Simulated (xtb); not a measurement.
The aim was a calculation of Br3Zr (SMILES [Br][Zr]([Br])[Br]), doublet, geometry from GFN2-xTB (such geometries of metal compounds can be far from the true shape) (the multiplicity is a formal guess), atoms displaced at random by about 0.06 Å a coordinate with xtb with GFN2-xTB.

Here is a job for xtb.
```
$ xtb mol.xyz --gfn 2 --chrg 0 --uhf 1 --opt --iterations 3 --json

# file mol.xyz
4

Zr    -0.26208420     0.27445453     0.68765278
Br    -1.56383304    -1.46754542    -0.53872232
Br     0.08231960     1.79894453    -1.14514500
Br     1.88087701    -0.85997286     1.04435882
```

What the program printed (banner, timings and long lists left out):

```
          :  Broyden damping             0.4000000          :
          :  net charge                          0          :
          :  unpaired electrons                  1          :
          ...................................................

 iter      E             dE          RMSdq      gap      omega  full diag
   1    -13.5219629 -0.135220E+02  0.126E+01    0.23       0.0  T
   2    -13.9367158 -0.414753E+00  0.889E+00    0.08       1.0  T
   3    -14.0375139 -0.100798E+00  0.607E+00    0.10       1.0  T

   *** convergence criteria cannot be satisfied within 3 iterations ***

         #    Occupation            Energy/Eh            Energy/eV
      -------------------------------------------------------------
         1        2.0000           -0.9000030             -24.4903
       ...           ...                  ...                  ...
         7        2.0000           -0.4580394             -12.4639
         8        2.0000           -0.4470233             -12.1641
         9        2.0000           -0.4455550             -12.1242
        10        2.0000           -0.4433709             -12.0647
        11        2.0000           -0.4399562             -11.9718
        12        2.0000           -0.4390119             -11.9461
ERROR STOP

Error termination. Backtrace:
        13        0.8427           -0.3132995              -8.5253 (HOMO)
        14        0.0944           -0.3095570              -8.4235 (LUMO)
        15        0.0629           -0.3091386              -8.4121
        16                         -0.2947595              -8.0208
        17                         -0.2928771              -7.9696
        18                         -0.1605344              -4.3684
       ...                                ...                  ...
        36                          1.6367916              44.5394
      -------------------------------------------------------------
                  HL-Gap            0.0037424 Eh            0.1018 eV
             Fermi-level           -0.3439303 Eh           -9.3588 eV

########################################################################
[ERROR] Program stopped due to fatal error
-3- Single point calculation terminated
-2- xtb_calculator_singlepoint: Electronic structure method terminated
-1- scf: Self consistent charge iterator did not converge
########################################################################

abnormal termination of xtb
```

Problem. Why isn't this the intended calculation, and what should change?

Solution. --iterations 3 is too few SCF cycles. The run doesn't converge: `-1- scf: Self consistent charge iterator did not converge`. Mend: leave the default.
```diff
-$ xtb mol.xyz --gfn 2 --chrg 0 --uhf 1 --opt --iterations 3 --json
+$ xtb mol.xyz --gfn 2 --chrg 0 --uhf 1 --opt --json
```
The mended run converges to -14.01397 Eh.
